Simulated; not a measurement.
Species: the cation H$_{2}$SiOH$^{+}$ with one electron removed (charge 2, multiplicity 2), formula H₃OSi.

### Question
How many basis functions does frozen-core CCSD(T)/cc-pVTZ // r2SCAN-D4/def2-TZVP use, how many core orbitals are frozen, and how many electrons are correlated?

### Answer
106 basis functions and 6 frozen orbitals, which leaves 11 correlated electrons. Core time is of the order of minutes.
